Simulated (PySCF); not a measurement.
Magnetisability: `C(CCC=C)(=C)CF`, C7H11F

Geometry:
| atom | x (Å) | y (Å) | z (Å) |
| --- | --- | --- | --- |
| C1 | 3.234 | 0.492 | -0.312 |
| C2 | 2.288 | -0.417 | -0.169 |
| C3 | 0.945 | -0.158 | 0.433 |
| C4 | -0.164 | -0.365 | -0.614 |
| C5 | -1.536 | -0.243 | -0.012 |
| C6 | -2.265 | -1.289 | 0.341 |
| C7 | -2.011 | 1.170 | 0.179 |
| F8 | -3.276 | 1.234 | 0.702 |
| H9 | 3.098 | 1.508 | 0.020 |
| H10 | 4.186 | 0.261 | -0.759 |
| H11 | 2.449 | -1.431 | -0.513 |
| H12 | 0.777 | -0.853 | 1.260 |
| H13 | 0.905 | 0.860 | 0.825 |
| H14 | -0.052 | -1.359 | -1.049 |
| H15 | -0.039 | 0.372 | -1.411 |
| H16 | -3.240 | -1.176 | 0.782 |
| H17 | -1.912 | -2.295 | 0.196 |
| H18 | -1.358 | 1.713 | 0.873 |
| H19 | -2.038 | 1.703 | -0.780 |

Computed, not measured: GIAO CAM-B3LYP/pcSseg-1 magnetisability, rotational g tensor and spin-rotation constants, non-relativistic, gas phase in PySCF 2.14.0. Geometry: GFN2-xTB.

**Question.** What are the magnetisability and the molar susceptibility?

**Answer.** Isotropic -1201 × 10⁻³⁰ J/T², or -72.3 × 10⁻⁶ cm³/mol; principal values -1393, -1194, -1016 × 10⁻³⁰ J/T², anisotropy 327 × 10⁻³⁰ J/T² (root of half the summed squared differences of the principal values). The susceptibility is in cgs units.

**Question.** Split it along the inertial axes a, b, c into diamagnetic and paramagnetic parts about the centre of mass, with the quadrupole moment.

**Answer.** 
| axis | χ (10⁻⁶ cm³/mol) | diamagnetic (10⁻⁶ cm³/mol) | paramagnetic (10⁻⁶ cm³/mol) | summed x² of all electrons (Å²) | quadrupole Θ (D Å) |
| --- | --- | --- | --- | --- | --- |
| a | -72.8 | -371.0 | 298.1 | 329.4 | -7.98 |
| b | -61.9 | -1496.9 | 1434.9 | 64.0 | +7.68 |
| c | -82.3 | -1669.2 | 1586.9 | 23.4 | +0.30 |

Anisotropies 2χaa − χbb − χcc = -1.5 and 2χbb − χaa − χcc = +31.2 × 10⁻⁶ cm³/mol. Θ is traceless in Buckingham's convention.

**Question.** And the rotational g tensor?

**Answer.** 
```csv
axis,rotational constant (GHz),g,nuclear part,electronic part
a,4.7955,-0.0320,0.6397,-0.6717
b,0.8388,-0.0135,0.5520,-0.5655
c,0.7514,-0.0034,0.5568,-0.5602
```
Asymmetric top; isotopes 12C, 19F, 1H; no vibrational averaging.

The PySCF run behind this (19 atoms in its input) took 43 s (wall time) on one thread of Intel Xeon 6975P-C, with a peak memory of 1 GiB. The host was shared, so the time is rough.
